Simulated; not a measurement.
Trend from Mg4+ to Ra4+: ionisation energy by Delta-SCF between NIST ground configurations, and size. All-electron calculation, scalar-relativistic Kohn-Sham, BLYP, spin-unpolarised, spherical densities, finite nucleus; Fermi nuclear charge, rms radius of each element as measured or else 0.836 A^(1/3) + 0.57 fm. Program: a radial shooting solver on a logarithmic mesh with Libxc functionals.

| species | configuration | configuration of the ion | IE (eV) | NIST (eV) | kind | r at 0.001 e/bohr^3 (bohr) |
|---|---|---|---|---|---|---|
| Mg4+ | [He] 2s2 2p4 | [He] 2s2 2p3 | 146.46 | 141.33 | semi-emp. | 1.90 |
| Ca4+ | [Ne] 3s2 3p4 | [Ne] 3s2 3p3 | 86.553 | 84.3 | semi-emp. | 2.67 |
| Sr4+ | [Ar] 3d10 4s2 4p4 | [Ar] 3d10 4s2 4p3 | 71.985 | 71 | semi-emp. | 3.00 |
| Ba4+ | [Kr] 4d10 5s2 5p4 | [Kr] 4d10 5s2 5p3 | 59.922 | 58 | theory | 3.40 |
| Ra4+ | [Hg] 6p4 | [Hg] 6p3 | 55.408 | 53 | theory | 3.57 |

Reference values: NIST Atomic Spectra Database (exp. = measured, semi-emp. = semi-empirical, theory = theoretical value adopted there). Spin polarisation and multiplet splitting are left out, so open shells lie too high by an amount that depends on their filling. Spin-orbit splitting is averaged out at the scalar-relativistic level.

Beside tabulated values, note that spin-unpolarised runs miss the spin-polarisation part of the exchange energy of open shells, and scalar-relativistic runs lack spin-orbit coupling.

Time and hardware: 10 timed runs behind this took 0.04 to 0.15 s of wall time each (median 0.09 s), on one thread (processor not recorded).
